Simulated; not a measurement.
One change: `BB(C)CCl` becomes `BB(C)Cl`.

PBE0-D4/def2-TZVP geometries, multiplicity 1. Each molecule was computed in one conformer, which needn't be the lowest.

```json
{"property": "ideal-gas entropy at 298 K and 1 bar (rigid rotor, harmonic PBE0-D4/def2-TZVP) / J/(mol·K)", "`BB(C)CCl`": "360"}
{"property": "HOMO energy (B3LYP/def2-TZVPP) / eV", "`BB(C)CCl`": "-7.75"}
{"property": "HOMO–LUMO gap (ωB97M-V/def2-TZVPP) / eV", "`BB(C)CCl`": "10.75"}
{"property": "size of the dipole moment (PBE/def2-TZVPP) / D", "`BB(C)CCl`": "2.36"}
{"property": "size of the dipole moment (B3LYP/def2-TZVPP) / D", "`BB(C)CCl`": "2.42"}
{"property": "LUMO energy (PBE/def2-TZVPP) / eV", "`BB(C)CCl`": "-2.43"}
```

(1) What does the change do to each property? (Estimate.)

## Answers

(1) The program gave:
```json
{"property": "ideal-gas entropy at 298 K and 1 bar (rigid rotor, harmonic PBE0-D4/def2-TZVP) / J/(mol·K)", "`BB(C)Cl`": "325", "shift": "-35"}
{"property": "HOMO energy (B3LYP/def2-TZVPP) / eV", "`BB(C)Cl`": "-7.75", "shift": "0.00"}
{"property": "HOMO–LUMO gap (ωB97M-V/def2-TZVPP) / eV", "`BB(C)Cl`": "10.28", "shift": "-0.47"}
{"property": "size of the dipole moment (PBE/def2-TZVPP) / D", "`BB(C)Cl`": "1.33", "shift": "-1.03"}
{"property": "size of the dipole moment (B3LYP/def2-TZVPP) / D", "`BB(C)Cl`": "1.41", "shift": "-1.01"}
{"property": "LUMO energy (PBE/def2-TZVPP) / eV", "`BB(C)Cl`": "-2.86", "shift": "-0.43"}
```

The zero-point energy changes by -70.3 kJ/mol with -9 modes. Dipoles are sizes alone; their direction can turn.

B3LYP here is the variant with VWN-RPA as its local correlation; programs differ in this.

Positive LUMOs are unbound, so they and the gaps depend on the basis.

Wall-clock times of runs on species here (9 to 12 atoms): PBE0-D4/def2-TZVPP single point (2 runs), 3.3 to 3.6 s each; B97M-V/def2-TZVPP single point (2 runs), 8 to 10 s each; wB97M-V/def2-TZVPP single point (2 runs), 13 to 14 s each; PBE0-D4/def2-TZVP relaxation (2 runs), 51 to 60 s each; PBE0-D4/def2-TZVP vibrational analysis (2 runs), 2.2 to 3.1 min each. They ran on 2 to 4 threads of Arm Neoverse V1 or Intel Xeon Platinum 8259CL. The hosts were shared, so the times are rough. The program was a development build.
